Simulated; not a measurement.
Reaction (cleavage of the Si–Al bond): `O=[CH][Al]([OH])[SiH3]` + `[OH][GaH][F]` → `[F][GaH][O][SiH3]` + `O=[CH][AlH][OH]`

Calculated with an electronic-structure code (gas phase, PBE0-D4/def2-TZVP geometries, no zero-point term in ΔE). CCSD(T)/CBS adds triple-zeta CCSD(T) − MP2 to the extrapolated MP2 energy (def2 sets, frozen cores). Functionals use def2-TZVPP. B3LYP here is the variant with VWN-RPA as its local correlation; programs differ in this. HSE06 is defined as in plane-wave codes. For Ga outer-core shells are correlated without core-valence functions, which leaves a few kJ/mol of doubt a bond. Scalar relativity is left out up to krypton. One conformer a species, not always the lowest.

```tsv
level	ΔE (kJ/mol)	difference from CCSD(T)/CBS
LDA (SPW92)	-70.5	25.5
BLYP-D4	-91.0	5.0
PBE0-D4	-78.8	17.2
r2SCANh-D4	-91.6	4.4
r2SCAN0-D4	-94.3	1.7
PBE-QIDH	-93.4	2.6
BLYP	-89.2	6.8
PBE0	-78.6	17.4
B3LYP	-96.5	-0.5
HSE06	-78.4	17.6
LC-ωPBE	-89.3	6.7
RPA@PBE/def2-TZVPP	-96.9	-0.9
CCSD(T)/def2-SVP	-93.0	3.0
CCSD/def2-TZVPP	-100.3	-4.3
HF/def2-QZVPP	-129.0	-33.0
CCSD/CBS(def2)	-100.0	-4.0
CCSD(T)/CBS	-96.0	0
```

Largest T1 diagnostic among the species: 0.016.

From BLYP to BHLYP (50 % exact exchange), in def2-TZVPP and without D4, ΔE moves by −20.7 kJ/mol. In def2-TZVPP, CCSD(T) changes the Hartree–Fock value by +30.6 kJ/mol (the triples alone add +4.1 kJ/mol) and MP2 changes it by +22.0 kJ/mol. Leaving LDA and LC-ωPBE aside and taking each functional with its dispersion term where it has one, the values, not all of them listed here, spread over 41.6 kJ/mol, from BHLYP-D4 to PBE-D4.

CCSD(T)/CBS has its own doubt, a few kJ/mol and more with outer-core shells, so smaller differences from it don't rank the levels.

Wall times of runs on species here (5 to 10 atoms): BLYP-D4/def2-TZVPP single point (4 runs), 1.2 to 2.3 s each on 2 to 4 threads; PBE0-D4/def2-TZVP vibrational analysis (4 runs), 32 s to 2.1 min each on 2 to 4 threads, plus one NVIDIA H100 GPU for one of the runs. They ran on AMD EPYC 7R13 or Arm Neoverse V1 (where recorded). Some hosts and some GPUs were shared, so the times are rough. The program was a development build.
